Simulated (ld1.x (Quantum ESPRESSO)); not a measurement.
## Building the RRKJ potential for Rb (Z = 37) (PBE, fully relativistic).

ld1.x (Quantum ESPRESSO) 7.5 was run on this input:

```
&input
   title='Rb', zed=37., rel=2, dft='PBE', iswitch=3,
   config='[Kr] 4d-2 5s1 5p0', rel_dist='average',
   nld=5, rlderiv=3.75, eminld=-3.0, emaxld=5.0, deld=0.02
 /
 &inputp
   pseudotype=2, tm=.false., lloc=-2, rcloc=0.65,
   nlcc=.true.,
   file_pseudopw='Rb.UPF', file_wfcaegen='ae.wfc', file_wfcncgen='nc.wfc', file_beta='beta', file_chi='chi'
 /
3
5S  1  0   1.00   0.00  3.45  3.45  0.0
4P  2  1   6.00   0.00  0.50  0.50  0.0
4D  3  2  -2.00   0.35  3.45  3.45  0.0
 &test
   configts(1)='4p6 5s1 5p0'
 /
```

Command:

```bash
ld1.x < Rb.in > Rb.out
```

The program printed (shortened: banner, matrices, multipoles, cross overlaps and the repeated all-electron block are left out):

```
[... start of the log left out ...]
     ------------------------ End of All-electron run ------------------------

     --------------------- Generating NC pseudopotential ---------------------

      Generating local potential from pseudized AE potential:
      Matching radius rcloc =   0.6500
      Enforcing V''(0)=0 (lloc=-2)

      Local pseudo, rcloc= 0.647 Estimated cut-off energy=    73.40 Ry

      Computing core charge for nlcc:

       r > 1.01 : true rho core
       r < 1.01 : rho core = a sin(br)/r    a=   8.94  b=   2.54

      Integrated core pseudo-charge :   6.03

     Fully relativistic calculation: |psi|^2

     Wfc 5S LC norm =  0.99998813 SC norm =  0.00001084 missing  0.00000104

     Wfc 4P LC norm =  0.99988478 SC norm =  0.00011519 missing  0.00000003

     Wfc 4P LC norm =  0.99988934 SC norm =  0.00011055 missing  0.00000010
     Message from routine compute phi:
     negative determinant

      ld=   0.227550 f2ae -0.150693 faenor  0.170618
           0        1220        1219   100.89517305907933

 %%%%%%%%%%%%%%%%%%%%%%%%%%%%%%%%%%%%%%%%%%%%%%%%%%%%%%%%%%%%%%%%%%%%%%%%%%%%%%
     Error in routine compute_chi (1):
     n is too large
 %%%%%%%%%%%%%%%%%%%%%%%%%%%%%%%%%%%%%%%%%%%%%%%%%%%%%%%%%%%%%%%%%%%%%%%%%%%%%%

     stopping ...
```

The run stopped because the Bessel-function wave could not be built (negative determinant in compute_phi), and the routine for χ then failed on it.

The run took about 0.19 s on one core of a shared server CPU.
